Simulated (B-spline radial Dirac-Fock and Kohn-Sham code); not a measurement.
The computed values come from a radial B-spline solver: Dirac-Fock energy differences between relaxed states, corrected for Breit and QED terms. Free neutral atoms.

Problem. Order these X-ray lines by photon energy, lowest first.
A. Lr Lα1
B. Ra Lβ4
C. Bk Lα1
D. Fm Lβ5
E. Rn Lβ4
F. Fm Lα2

Solution. E (13897.3 eV), B (14748.6 eV), C (15305.0 eV), F (16111.9 eV), A (17478.4 eV), D (20726.5 eV).
